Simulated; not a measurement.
System: BaCl, charge 1, singlet. BaCl+ (SMILES [Ba+][Cl]).
B3LYP-D3(BJ)/def2-TZVP minimum from the program:
```xyz
2

Ba     0.0000     0.0000    -0.6046
Cl     0.0000     0.0000     1.9918
```
Charge +1, spin multiplicity 1.

Total energies in def2-QZVPP, 8 correlated electrons, 9 frozen orbitals. Open shells are spin-unrestricted; no spin-orbit coupling. Correlated methods leave the cores frozen (noble-gas shells, and filled d and f shells in the p block). Past Kr the def2 sets carry scalar-relativistic core potentials. The spin of BaCl+ ([Cl][Ba+], singlet) was assumed, and the state is the lowest solution found for it.

```json
[
 {"method": "HF", "program": "unnamed code", "energy (Eh)": "-484.56179", "minus CCSDT(Q) (mEh)": "250.32"},
 {"method": "MP2", "program": "unnamed code", "energy (Eh)": "-484.78608", "minus CCSDT(Q) (mEh)": "26.03"},
 {"method": "CCSD", "program": "unnamed code", "energy (Eh)": "-484.80043", "minus CCSDT(Q) (mEh)": "11.67"},
 {"method": "CCSD(T)", "program": "unnamed code", "energy (Eh)": "-484.81120", "minus CCSDT(Q) (mEh)": "0.91"},
 {"method": "CCSDT(Q)", "program": "unnamed code", "energy (Eh)": "-484.81211", "minus CCSDT(Q) (mEh)": "0.00"}
]
```

Rough core times of the program's runs on a shared machine: CCSD(T) under 20 s, CCSDT(Q) 5 min.
